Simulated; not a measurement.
```yaml
crystal:
  periodic: [false, false, false]
  atoms:
    - {symbol: C, position_ang: [-0.927351, -0.089557, 0.600668]}
    - {symbol: D, position_ang: [0.838873, -0.028225, -0.584640]}
    - {symbol: F, position_ang: [1.981247, -1.337163, 0.089328]}
    - {symbol: F, position_ang: [0.301358, -0.235300, -2.356863]}
    - {symbol: S, position_ang: [1.630185, 1.942525, -0.240358]}
    - {symbol: H, position_ang: [-1.406832, -1.069983, 0.488588]}
    - {symbol: H, position_ang: [-0.693620, 0.072768, 1.656845]}
    - {symbol: H, position_ang: [-1.631761, 0.687734, 0.290632]}
basis:
  gaussian: {orbitals: def2-TZVPD}
magnetization: {spin_polarized: true, initial_magnetization: 0}
hamiltonian: {xc: {name: wB97X}}
```

```sh
$ dft run in.yaml --threads 4 --pin off --events-out ev --progress --plain --max-ram 10444MiB
```

Shortened log:

```
Error: YAML parse error: error: line 5 column 16: `D` is not an element symbol (H … Og, case-exact)
 --> <input>:5:16
3 |   atoms:
4 |     - {symbol: C, position_ang: [-0.927351, -0.089557, 0.600668]}
5 |     - {symbol: D, position_ang: [0.838873, -0.028225, -0.584640]}
6 |     - {symbol: F, position_ang: [1.981247, -1.337163, 0.089328]}
7 |     - {symbol: F, position_ang: [0.301358, -0.235300, -2.356863]}
```

Problem. What is wrong with this run?

Solution. An element symbol is wrong. The input was rejected before any iteration.
